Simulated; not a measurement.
Problem. Coulomb parameter of the 5f shell of the berkelium ion Bk+ in the model configuration [Rn] 5f8 7s1 7p1, as a second difference U = [E(n + 0.5) + E(n - 0.5) - 2 E(n)] / (0.5)^2 with all orbitals relaxed. "Bare": the charge of the atom changes with n. "Screened": the 7p shell takes up the change at fixed total charge, which measures U(5f,5f) + U(7p,7p) - 2 U(5f,7p). Calculated with a radial shooting solver on a logarithmic mesh with Libxc functionals: scalar-relativistic Kohn-Sham, PBE, spin-unpolarised, spherical densities, point nucleus. Estimate both.

Solution. U(bare) = 12.914 eV, U(screened by 7p) = 5.758 eV, against the Slater integral F0(5f,5f) = 21.219 eV with frozen orbitals.

Timing: 5 timed runs behind this took 0.28 to 0.3 s of wall time each (median 0.29 s), on one thread of Arm Neoverse N1. The hosts were shared with other jobs.
